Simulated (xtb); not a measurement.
I₃In, charge -1, doublet, geometry from GFN2-xTB (such geometries of metal compounds can be far from the true shape) (a state made from the parent by changing its charge; the spin is typed, not shown lowest), atoms displaced at random by about 0.06 Å a coordinate; GFN2-xTB (xtb 6.7.1).

This input is right and runs as meant.

Here is a job for xtb.
```
$ xtb mol.xyz --gfn 2 --chrg -1 --uhf 1 --ohess --json

# file mol.xyz
4

In     0.19640586     0.47620765     0.36066807
I      2.49534051    -0.65839190    -0.89899833
I     -0.86583867    -1.34066327     2.08792828
I     -1.75858402     1.39333675    -1.50160640
```

It converges to -13.12759 Eh.

Edit:
```diff
-$ xtb mol.xyz --gfn 2 --chrg -1 --uhf 1 --ohess --json
+$ xtb mol.xyz --gfn 3 --chrg -1 --uhf 1 --ohess --json
```

What happens when this is run?

--gfn 3 names no method. The program accepts it and gives the same energy as the correct input, -13.12759 Eh, so here the slip does no harm.

Edit:
```diff
-$ xtb mol.xyz --gfn 2 --chrg -1 --uhf 1 --ohess --json
+$ xtb mol.xyz --gfn 2 --chrg -1 --uhf 1 --ohess --solvent --json
```

Predict the outcome of the edited job.

An option is misspelt. The program ignores the option; the run is otherwise unchanged.

Edit:
```diff
-$ xtb mol.xyz --gfn 2 --chrg -1 --uhf 1 --ohess --json
+$ xtb mol.xyz --gfn 2 --chrg -1 --uhf 1 --ohess --iterations 3 --json
```

Predict the outcome of the edited job.

--iterations 3 is too few SCF cycles. The run doesn't converge: `-1- scf: Self consistent charge iterator did not converge`.
